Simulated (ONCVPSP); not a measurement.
Pseudopotential generation for Ta: ONCV, PBE, scalar-relativistic.

tantalum (Ta), optimised norm-conserving Vanderbilt (ONCV), made with ONCVPSP 4.0.1 (PBE, scalar-relativistic). Core [Kr] 4d10 4f14 5s2, reference 5p6 5d3 6s1 (charge +1). Waves: 6s: rc 2.90 bohr, ncon 4, nbas 8, qcut 2.5 1/bohr, 2 projectors, debl 2.9 Ha; 5p: rc 1.95 bohr, ncon 4, nbas 6, qcut 8 1/bohr, 3 projectors, debl 2.4 Ha; 5d: rc 2.10 bohr, ncon 5, nbas 9, qcut 7.9 1/bohr, 1 projector. Local part: polynomial inside 1.45 bohr (lpopt 1, dvloc0 0 Ha). Core correction: Teter function, fcfact 2.75, rcfact 1.05.

All-electron outer shells of the reference configuration (PBE, scalar-relativistic, ld1.x):

```csv
shell,level (eV),outermost node (bohr),outermost maximum (bohr)
5p,-46.62,0.58,1.13
4f,-31.91,–,0.44
6s,-11.62,1.32,2.68
5d,-10.49,0.65,1.56
```

Task: Does the generator finish with these settings?

Result: Yes, a potential is produced and its reference levels are reproduced.

Task: Estimate the cutoffs (Ha) at which the residual kinetic energy of the hardest occupied pseudo-wave falls to 1 and 0.1 mHa per electron.

Result: 13 Ha and 21 Ha.

Task: Does the potential have ghost states?

Result: Ghosts flagged at negative energy: s at -3.7 eV; no localised positive-energy state flagged. A true bound ghost makes a file unfit for plane-wave use.

Its largest configuration-test error is +4.2 meV (5p6 5d3 6s2). 2 of 4 tests not solved or not reliable.

Cost: the ONCVPSP run behind this took 4.9 s (wall time) on one thread (processor not recorded).
